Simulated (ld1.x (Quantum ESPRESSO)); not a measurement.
Lu (Z = 71) ultrasoft: all-electron and pseudo phase curves

| Item | Value |
| --- | --- |
| Element | Lu (Z = 71) |
| Generator | ld1.x (Quantum ESPRESSO) 7.5 |
| Type | ultrasoft |
| Functional | PBE |
| Relativity | fully relativistic |
| Frozen core | [Kr] 4d10 |
| Valence charge | 25 |
| Reference configuration | 4f14 5s2 5p6 5d1 6s2 6p0 |
| Partial waves | 5s (bound): rcut 1.50, rcutus 1.80 bohr; 6s (bound): rcut 1.50, rcutus 1.80 bohr; 5p (bound): rcut 2.05, rcutus 2.75 bohr; 6p (bound, empty): rcut 2.05, rcutus 2.75 bohr; 5d (bound): rcut 2.35, rcutus 3.25 bohr; 5d channel at 0.6 Ry: rcut 2.35, rcutus 3.25 bohr; 4f (bound): rcut 0.70, rcutus 0.90 bohr; 4f channel at 1.25 Ry: rcut 0.70, rcutus 0.90 bohr |
| Local potential | all-electron potential smoothed inside 2.15 bohr (lloc = -2) |
| Core correction | Bessel-smoothed model core, default radius (core density twice the valence density) |
| Augmentation charge | PSQ, inside the norm-conserving radii |

Open shells are filled in proportion to 2j + 1 (rel_dist='average').

The phase is arctan(r·u′/u) with u = r·R(r), unwrapped; energies in Ry, scanned from -6 to 5 Ry. A pole is an energy at which the radial function vanishes at the test radius. The pseudo phase is shifted by a multiple of π to meet the all-electron one at the reference energy, and phase errors are pseudo minus all-electron; the curves can meet again beyond the range given. Levels narrower than the energy grid can be missing from the lists of poles. n/a: not evaluated, since a narrow level or a reset projector energy made the automatic matching unsafe.

Question: For each channel, where are the poles, and over which energies does the pseudopotential scatter like the atom?

Answer:

```csv
channel,radius (bohr),reference energy (Ry),"poles, all-electron","poles, pseudo",unbroken range about the reference energy with phases within 0.05 rad,phase error 1 Ry above the reference energy (rad)
s,3.56,-0.34,0.62,0.62,n/a,n/a
p1/2,3.56,-0.12,1.38,1.43,n/a,n/a
p3/2,3.56,-0.09,"-2.16, 1.66","-2.16, 1.60",below 2.6,-0.005
d3/2,3.56,-0.14,"0.15, 3.32","0.15, 2.69",below 1.2,-0.001
d5/2,3.56,-0.12,"0.20, 3.40","0.20, 2.81",below 1.3,-0.001
f5/2,3.56,-0.77,2.34,2.34,n/a,n/a
f7/2,3.56,-0.66,2.35,2.35,below 3.8,+0.000
```

Phases in the p3/2 channel:

```json
{"E (Ry)": "-6.00", "all-electron": "1.452", "pseudo": "1.452"}
{"E (Ry)": "-5.74", "all-electron": "1.449", "pseudo": "1.449"}
{"E (Ry)": "-5.48", "all-electron": "1.446", "pseudo": "1.445"}
{"E (Ry)": "-5.22", "all-electron": "1.442", "pseudo": "1.442"}
{"E (Ry)": "-4.96", "all-electron": "1.438", "pseudo": "1.438"}
{"E (Ry)": "-4.70", "all-electron": "1.434", "pseudo": "1.434"}
{"E (Ry)": "-4.44", "all-electron": "1.430", "pseudo": "1.430"}
{"E (Ry)": "-4.18", "all-electron": "1.425", "pseudo": "1.425"}
{"E (Ry)": "-3.92", "all-electron": "1.419", "pseudo": "1.419"}
{"E (Ry)": "-3.66", "all-electron": "1.413", "pseudo": "1.413"}
{"E (Ry)": "-3.40", "all-electron": "1.405", "pseudo": "1.405"}
{"E (Ry)": "-3.14", "all-electron": "1.397", "pseudo": "1.397"}
{"E (Ry)": "-2.88", "all-electron": "1.386", "pseudo": "1.385"}
{"E (Ry)": "-2.62", "all-electron": "1.370", "pseudo": "1.370"}
{"E (Ry)": "-2.36", "all-electron": "1.331", "pseudo": "1.331"}
{"E (Ry)": "-2.10", "all-electron": "-1.708", "pseudo": "-1.709"}
{"E (Ry)": "-1.84", "all-electron": "-1.776", "pseudo": "-1.776"}
{"E (Ry)": "-1.58", "all-electron": "-1.805", "pseudo": "-1.805"}
{"E (Ry)": "-1.32", "all-electron": "-1.836", "pseudo": "-1.836"}
{"E (Ry)": "-1.06", "all-electron": "-1.875", "pseudo": "-1.875"}
{"E (Ry)": "-0.80", "all-electron": "-1.932", "pseudo": "-1.932"}
{"E (Ry)": "-0.54", "all-electron": "-2.023", "pseudo": "-2.024"}
{"E (Ry)": "-0.28", "all-electron": "-2.199", "pseudo": "-2.199"}
{"E (Ry)": "-0.02", "all-electron": "-2.623", "pseudo": "-2.623"}
{"E (Ry)": "0.24", "all-electron": "-3.549", "pseudo": "-3.552"}
{"E (Ry)": "0.50", "all-electron": "-4.196", "pseudo": "-4.200"}
{"E (Ry)": "0.76", "all-electron": "-4.448", "pseudo": "-4.452"}
{"E (Ry)": "1.02", "all-electron": "-4.569", "pseudo": "-4.575"}
{"E (Ry)": "1.28", "all-electron": "-4.642", "pseudo": "-4.649"}
{"E (Ry)": "1.54", "all-electron": "-4.694", "pseudo": "-4.702"}
{"E (Ry)": "1.80", "all-electron": "-4.734", "pseudo": "-4.747"}
{"E (Ry)": "2.06", "all-electron": "-4.770", "pseudo": "-4.788"}
{"E (Ry)": "2.32", "all-electron": "-4.806", "pseudo": "-4.833"}
{"E (Ry)": "2.58", "all-electron": "-4.846", "pseudo": "-4.891"}
{"E (Ry)": "2.84", "all-electron": "-4.895", "pseudo": "-4.979"}
{"E (Ry)": "3.10", "all-electron": "-4.965", "pseudo": "-5.156"}
{"E (Ry)": "3.36", "all-electron": "-5.083", "pseudo": "-5.697"}
{"E (Ry)": "3.62", "all-electron": "-5.341", "pseudo": "-6.954"}
{"E (Ry)": "3.88", "all-electron": "-6.084", "pseudo": "-7.456"}
{"E (Ry)": "4.14", "all-electron": "-7.071", "pseudo": "-7.622"}
{"E (Ry)": "4.40", "all-electron": "-7.445", "pseudo": "-7.702"}
{"E (Ry)": "4.66", "all-electron": "-7.595", "pseudo": "-7.751"}
{"E (Ry)": "4.92", "all-electron": "-7.674", "pseudo": "-7.785"}
```

Time and hardware: the calculation behind this took 4.4 s on one thread (processor not recorded).
